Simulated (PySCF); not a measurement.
Identify the compound

The spectra below were simulated for a compound C4H3F5O.

¹H NMR (500 MHz, computed): δ 7.23 (m, 1H), 6.71 (m, 1H), 5.19 (m, 1H).

¹³C{¹H} NMR (computed): δ 154.9 (CH), 132.1 (C), 121.9 (CH), 105.6 (CH).

Theoretical values (PySCF 2.14): geometry from GFN2-xTB, σ from GIAO-PBE0/pcSseg-1. No solvent, fast rotation and ring inversion assumed for equivalent nuclei, a single conformation, non-relativistic Hamiltonian.

Shifts are taken against calculated references (same method and geometry level): ¹H (31.72 ppm) and ¹³C (186.93 ppm) against TMS.

Task: Which candidate is it?
A. FCO/C(F)=C\C(F)(F)F
B. COC(=C(F)F)C(F)(F)F
C. C=C(OC(F)(F)F)C(F)F
D. FC(F)(F)C(F)(F)[C@@H]1CO1
E. F[C@@H]1C[C@]1(F)OC(F)(F)F
F. FC(F)O/C=C/C(F)(F)F

Result: F. 

1. The formula gives 1 degree of unsaturation (no ring in the answer).
2. 4 carbon signals for 4 carbons: no two carbons are equivalent.
3. Carbon types of the structure: 1 × C, 3 × CH, which accounts for all hydrogens.
4. δC 154.9: alkene carbon bearing oxygen; an sp2 carbon further deshielded by the attached heteroatom.
5. δC 132.1: CF3 carbon; 3 electronegative neighbours deshield it.
6. δC 121.9: sp3 CH bonded to 2 F and O; 3 electronegative neighbours deshield it.
7. δC 105.6: β carbon of an enol-ether or enamine type C=C; the O or N lone pair pushes π density onto this β carbon and shields it.
8. δH 6.71: hydrogen on an sp3 CH bonded to 2 F and O; its carbon carries F and O, an electronegative neighbour.

The others: COC(=C(F)F)C(F)(F)F would give 1 signal for carbon-bound and other non-exchanging H, not 3; FC(F)(F)C(F)(F)[C@@H]1CO1 has carbons computed at 128.6, 119.7, 49.3, 41.5, with a different DEPT pattern; C=C(OC(F)(F)F)C(F)F has carbons computed at 160.0, 129.6, 117.5, 105.8, with a different DEPT pattern; FCO/C(F)=C\C(F)(F)F would give 2 signals for carbon-bound and other non-exchanging H, not 3; F[C@@H]1C[C@]1(F)OC(F)(F)F has carbons computed at 131.3, 103.3, 76.0, 20.8, with a different DEPT pattern.

Splittings by ¹⁹F in the carbon and heteronuclear signals aren't shown, as no couplings were computed. Shifts are as computed. Against solution values, carbons near 30 ppm lie about +3 ppm off and those near 130 ppm about +5 ppm. Of 1309 compounds with measured shifts, 239 miss one by over three times the rms of a fit or turn the order of signals round; such compounds aren't used in these exercises. Multiplicities follow the n + 1 count of equivalent neighbours, as no J values were calculated; m marks all less simple cases, F and P coupling included.

Run times: 6 timed runs behind this (PBE0/pcSseg-1 NMR shielding; inputs of 13 atoms) needed 22 to 64 s of wall time each (median 33 s), on one thread of Arm Neoverse N1 or Arm Neoverse V2 (where recorded). Some hosts were shared with other jobs, which can slow a run.
